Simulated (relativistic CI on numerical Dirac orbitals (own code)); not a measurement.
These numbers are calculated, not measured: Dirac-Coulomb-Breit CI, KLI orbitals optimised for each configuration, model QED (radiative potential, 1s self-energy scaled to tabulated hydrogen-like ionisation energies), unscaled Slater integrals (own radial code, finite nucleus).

CI space (outside the closed core [Kr] 4d10): 4f¹⁴5s²5p⁵, 4f¹⁴5s5p⁶, 4f¹⁴5s²5p⁴5d, 4f¹⁴5s²5p⁴5f, 4f¹⁴5s5p⁵5d, 4f¹⁴5s²5p⁴5g, 4f¹⁴5s5p⁵5f, 4f¹⁴5s²5p³5d5f, 4f¹⁴5s5p⁵5g, 4f¹⁴5s²5p⁴6s, 4f¹³5s²5p⁶, 4f¹⁴5p⁶5d, 4f¹⁴5s5p⁴5d², 4f¹⁴5s²5p⁴6p, 4f¹⁴5p⁶5f, 4f¹⁴5s²5p³5f6s, 4f¹⁴5p⁶6s, 4f¹⁴5s5p⁴5d6s, 4f¹⁴5s²5p⁴6d, 4f¹⁴5s5p⁵6s, 4f¹³5s²5p⁵5d, 4f¹⁴5s²5p³5f5g, 4f¹⁴5p⁶5g, 4f¹⁴5s5p⁴5d5g, 4f¹⁴5p⁵5d², 4f¹⁴5p⁴5d³, 4f¹⁴5p⁴5d²5f, 4f¹⁴5p⁴5d²5g, 4f¹⁴5s²5p³5d6s, 4f¹⁴5s²5p²5d²6s, 4f¹⁴5s²5p²5d5f6s, 4f¹⁴5s5p³5d²6s, 4f¹⁴5s²5p²5d5g6s, 4f¹⁴5s5p³5d5f6s, 4f¹⁴5s²5p³6s², 4f¹⁴5s²5p²5d6s², 4f¹⁴5s²5p²5f6s², 4f¹⁴5s5p³5d6s², 4f¹⁴5s²5p²5g6s², 4f¹⁴5s5p³5f6s². Double excitations out of closed p, d and f shells are left out; levels of such configurations are missing from the list, as are those of other unlisted configurations, and high levels can miss mixing partners. These lack a partner that the ground configuration has and come out too high: 4f¹⁴5s²5p⁴6s, 4f¹³5s²5p⁶, 4f¹⁴5s²5p⁴6p, 4f¹⁴5s²5p⁴6d, 4f¹³5s²5p⁵5d.

At this charge energies of transitions that change n are usually good to better than 1 %, and those within a shell (Δn = 0) to a few per cent.

Outline of the computed level scheme of Ds XLIV. Lowest level of each configuration: 4f¹⁴5s²5p⁵ ²P°3/2 at 0.000 eV; 4f¹⁴5s²5p⁴5d ⁴D3/2 at 155.299 eV; 4f¹⁴5s5p⁶ ²S1/2 at 343.235 eV; 4f¹⁴5s²5p⁴5f ²F°5/2 at 402.216 eV; 4f¹⁴5s²5p⁴6s ⁴P5/2 at 496.491 eV; 4f¹⁴5s5p⁵5d ⁴P°1/2 at 498.072 eV.

Some strong electric-dipole decays among the lowest 45 levels: 4f¹⁴5s²5p⁴5d ²S1/2 → 4f¹⁴5s²5p⁵ ²P°3/2 (1.0e+13 s⁻¹); 4f¹⁴5s²5p⁴5d ²D5/2 → 4f¹⁴5s²5p⁵ ²P°3/2 (7.6e+12 s⁻¹); 4f¹⁴5s²5p⁴5d ²P3/2 → 4f¹⁴5s²5p⁵ ²P°3/2 (7.3e+12 s⁻¹); 4f¹⁴5s²5p⁴6s ²P3/2 → 4f¹⁴5s²5p⁵ ²P°3/2 (7.2e+12 s⁻¹); 4f¹⁴5s5p⁶ ²S1/2 → 4f¹⁴5s²5p⁵ ²P°3/2 (3.4e+12 s⁻¹); 4f¹⁴5s²5p⁴5d ²P1/2 → 4f¹⁴5s²5p⁵ ²P°1/2 (2.9e+12 s⁻¹); 4f¹⁴5s²5p⁴5d ²D3/2 → 4f¹⁴5s²5p⁵ ²P°1/2 (2.2e+12 s⁻¹); 4f¹⁴5s²5p⁴5d ²D5/2 → 4f¹⁴5s²5p⁵ ²P°3/2 (2.0e+12 s⁻¹).

LS names give the leading component of a level, which can be under half, so a name can repeat, a term be missing and a line seem to break the LS rules.

The calculation behind this took 8.5 s of wall time on one thread of AMD EPYC 9R14 (Zen 4). The host was shared, so the time is rough.
